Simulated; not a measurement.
All-electron atom: Pu in [Rn] 5f6 7s2 (the NIST ground configuration). Calculated with a radial shooting solver on a logarithmic mesh with Libxc functionals: Dirac Kohn-Sham, PBE, spin-unpolarised, spherical densities, finite nucleus; open shells are shared between the two j in proportion to 2j + 1; Fermi nuclear charge, rms radius 5.8948 fm.

Radial electron density D(r) = 4 pi r^2 rho(r):

| r (bohr) | D(r) (e/bohr) |
|---|---|
| 0.001702 | 49.21 |
| 0.002381 | 70.72 |
| 0.003332 | 96.53 |
| 0.004625 | 122.2 |
| 0.006472 | 142.1 |
| 0.008985 | 147.4 |
| 0.01257 | 137.9 |
| 0.01745 | 129.0 |
| 0.02442 | 143.7 |
| 0.0339 | 175.2 |
| 0.04744 | 177.7 |
| 0.06639 | 149.8 |
| 0.09216 | 164.0 |
| 0.129 | 171.8 |
| 0.179 | 118.1 |
| 0.2505 | 124.8 |
| 0.3478 | 109.0 |
| 0.4866 | 51.64 |
| 0.6756 | 40.49 |
| 0.9453 | 25.33 |
| 1.323 | 13.70 |
| 1.836 | 7.079 |
| 2.57 | 2.419 |
| 3.567 | 0.9627 |
| 4.992 | 0.4093 |
| 6.929 | 0.09196 |
| 9.697 | 0.007293 |
| 13.46 | 0.0001672 |

D(r) has 4 maxima, at r = 0.00850, 0.0408, 0.114, 0.282 bohr, and minima at 0.0176, 0.0719, 0.202 bohr, inside which lie 2.09, 10.88, 30.19 electrons.

The run behind this took 0.21 s (wall time) on one thread (processor not recorded).
